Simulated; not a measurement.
Two members of one family (Same ligands, another metal), computed with an electronic-structure code in the gas phase; def2 core potentials for Mo, W, no spin–orbit coupling. The two geometries come from different levels. Names give formal oxidation states. A dash marks a value that wasn't run or was left out as unsound. The structures are stationary points that may keep the symmetry of their start. Remarks come from the PBE and PBE0 runs and from stability tests at other levels; not every state was tested. A HOMO above zero means that the electron is unbound at that level and held by the basis, or that self-interaction error raises the level; the energy of removing that electron tells which.

First: MoO2(CH3)2 (singlet, charge 0, r2SCAN-D4/def2-SVP geometry).

```xyz
11

Mo   -0.1707   -0.5538    0.5388
O     0.8816   -1.7731    1.0408
O    -1.6413   -0.6891    1.3549
C    -0.5221   -0.7798   -1.5155
H    -0.9186   -1.7758   -1.7690
H     0.4355   -0.6368   -2.0494
H    -1.2503   -0.0151   -1.8408
C     0.6835    1.3033    1.0064
H     0.0175    2.0971    0.6228
H     1.6727    1.3753    0.5203
H     0.8122    1.4479    2.0908
```

```tsv
level	HOMO (eV)	LUMO (eV)	gap (eV)	vertical EA (eV)
PBE-D4/def2-SVP	-7.22	-3.52	3.71	–
PBE-D4/def2-TZVP	-7.26	-3.58	3.69	–
PBE-D4/def2-TZVPD	-7.28	-3.60	3.68	0.76
PBE0-D4/def2-TZVPD	-8.64	-2.81	5.82	1.08
LC-ωPBE/def2-TZVP	-11.44	-0.58	10.86	–
```

Metal–donor distances: 2 × O 1.69 Å, 2 × C 2.10 Å. Remarks: HOMO above zero (-1 doublet).

Second: WO2(CH3)2 (singlet, charge 0, PBE0-D4/def2-SVP geometry).

```xyz
11

W    -0.488   -0.543    0.292
O    -0.576   -0.998    1.931
O    -1.613   -1.439   -0.619
C     1.446   -0.982   -0.420
H     1.695   -2.051   -0.320
H     2.191   -0.403    0.154
H     1.519   -0.713   -1.488
C    -0.980    1.501    0.141
H    -0.918    1.818   -0.915
H    -0.276    2.099    0.745
H    -2.001    1.711    0.500
```

Task: Estimate the same table for the second.

Result: 
| level | HOMO (eV) | LUMO (eV) | gap (eV) | vertical EA (eV) |
| --- | --- | --- | --- | --- |
| PBE-D4/def2-SVP | -7.17 | -3.05 | 4.12 | – |
| PBE-D4/def2-TZVP | -7.24 | -3.16 | 4.08 | – |
| PBE-D4/def2-TZVPD | -7.27 | -3.19 | 4.09 | 0.43 |
| PBE0-D4/def2-TZVPD | -8.70 | -2.40 | 6.30 | 0.65 |
| LC-ωPBE/def2-TZVP | -11.52 | -0.16 | 11.36 | – |

Metal–donor distances: 2 × O 1.70 Å, 2 × C 2.11 Å. Remarks: HOMO above zero (-1 doublet).

Cost: 22 timed runs behind this (inputs of 11 atoms) took 0.65 to 10 s of wall time each (median 2.7 s), on 4 threads of Arm Neoverse V2 or Intel Xeon 6975P-C. For example: PBE-D4/def2-SVP single point (2 runs), 0.65 to 1.1 s each; LC-wPBE/def2-TZVP single point (2 runs), 1.3 to 2.4 s each; PBE-D4/def2-TZVPD single point (4 runs), 1.4 to 6 s each; PBE-D4/def2-TZVP single point (6 runs), 1 to 5.5 s each; PBE0-D4/def2-SVP relaxation, 6.5 s; r2SCAN-D4/def2-SVP relaxation, 10 s. Launch command: `dft run in.yaml --threads 4 --pin off --events-out ev --progress --plain --max-ram 3916MiB`. The times give a sense of scale, and aren't a controlled comparison. The hosts were shared, and the program was a development build.
